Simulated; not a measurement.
C2H8BNS (`CBSCN`) at its PBE0-D4/def2-TZVP geometry, where that method's forces vanish. Charge 0, multiplicity 1.

| atom | x (Å) | y (Å) | z (Å) |
| --- | --- | --- | --- |
| C1 | 1.528 | -1.953 | 0.311 |
| B2 | 0.518 | -0.768 | 0.393 |
| S3 | -0.683 | -0.494 | -0.877 |
| C4 | -1.557 | 1.036 | -0.301 |
| N5 | -0.851 | 2.268 | -0.424 |
| H6 | 1.427 | -2.582 | -0.575 |
| H7 | 1.427 | -2.587 | 1.200 |
| H8 | 2.554 | -1.567 | 0.346 |
| H9 | 0.530 | -0.006 | 1.322 |
| H10 | -1.828 | 0.866 | 0.740 |
| H11 | -2.473 | 1.071 | -0.893 |
| H12 | -0.582 | 2.451 | -1.382 |
| H13 | -0.011 | 2.264 | 0.141 |

**Question.** For each bond, give half the difference of the two atoms' forces along it (eV/Å; positive pushes the atoms apart) under PBE-D4, r2SCAN-D4, B3LYP-D4, ωB97M-V in def2-TZVPP. (Best estimate.)

**Answer.** The program gave:
```
  bond  length (Å)  PBE-D4  r2SCAN-D4  B3LYP-D4  ωB97M-V
 C1–B2       1.560   -0.07      -0.02      0.06     0.12
 C1–H6       1.091    0.12      -0.02     -0.03    -0.06
 C1–H7       1.096    0.14       0.00     -0.04    -0.07
 C1–H8       1.096    0.14       0.00     -0.04    -0.07
 B2–S3       1.769    0.05       0.05      0.10     0.06
 B2–H9       1.202    0.07      -0.03     -0.16    -0.16
 S3–C4       1.854    0.27       0.25      0.23    -0.06
 C4–N5       1.425    0.01       0.10      0.22     0.34
C4–H10       1.089    0.09      -0.07     -0.15    -0.13
C4–H11       1.091    0.09      -0.08     -0.16    -0.12
N5–H12       1.012    0.24       0.01     -0.04    -0.08
N5–H13       1.012    0.24       0.00     -0.05    -0.09
```

B3LYP here is the variant with VWN-RPA as its local correlation; programs differ in this.

Wall times of runs on this molecule (13 atoms): PBE-D4/def2-TZVPP single point, 2.2 s; PBE0-D4/def2-TZVPP single point, 2.5 s; r2SCAN-D4/def2-TZVPP single point, 4.1 s; B3LYP-D4/def2-TZVPP single point, 4.1 s; wB97M-V/def2-TZVPP single point, 9.5 s; PBE0-D4/def2-TZVP relaxation, 41 s. They ran on 4 threads of Arm Neoverse V2. The hosts were shared, and the program was a development build.
